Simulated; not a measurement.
Program: an electronic-structure code.

input.yaml

```yaml
crystal:
  periodic: [false, false, false]
  atoms:
    - { symbol: Al, position_ang: [0.0, -4.4e-05, -0.144666] }
    - { symbol: F, position_ang: [0.0, 0.002161, 1.512089] }
    - { symbol: F, position_ang: [1.435625, -0.000768, -0.968452] }
    - { symbol: F, position_ang: [-1.435625, -0.000768, -0.968452] }
    - { symbol: F, position_ang: [0.0, -0.000581, 4.199481] }
magnetization:
  spin_polarized: true
  initial_magnetization: 1
basis:
  gaussian: { orbitals: cc-pVDZ }
hamiltonian:
  xc: hf
neb:
  order_check: false
  images: 9
  f_tol: 0.03
  max_iterations: 8
  max_displacement: 0.02
  optimiser: fire
  final_atoms:
    - { symbol: Al, position: [0.18196644, 0.31503233, -0.65438407] }
    - { symbol: F, position: [-0.90913996, 1.1937404, 1.74968547] }
    - { symbol: F, position: [1.23592071, -0.44385412, 0.4088508] }
    - { symbol: F, position: [-1.2869374, -0.4421924, -0.92602241] }
    - { symbol: F, position: [0.77819021, -0.62272621, 3.0518702] }
  initial_path: idpp
```

Launched with:

```bash
$ dft run input.yaml --threads 1 --pin off --max-ram 2048MiB --backend cpu --events-out ev --progress --plain --runs-dir out
```

Task: What happens when this is run?

Result: The input was rejected before any iteration.

```
Error: 5 input errors — fix all and re-run
  1. invalid value for `neb.final_atoms`: atom 0 takes position alone, and under basis.gaussian position_ang alone
  2. invalid value for `neb.final_atoms`: atom 1 takes position alone, and under basis.gaussian position_ang alone
  3. invalid value for `neb.final_atoms`: atom 2 takes position alone, and under basis.gaussian position_ang alone
  4. invalid value for `neb.final_atoms`: atom 3 takes position alone, and under basis.gaussian position_ang alone
  5. invalid value for `neb.final_atoms`: atom 4 takes position alone, and under basis.gaussian position_ang alone
```

Run time: the run behind this (5 atoms in its input) lasted 0.02 s of wall time on one thread of Arm Neoverse V2. The host was shared, and the program was a development build.
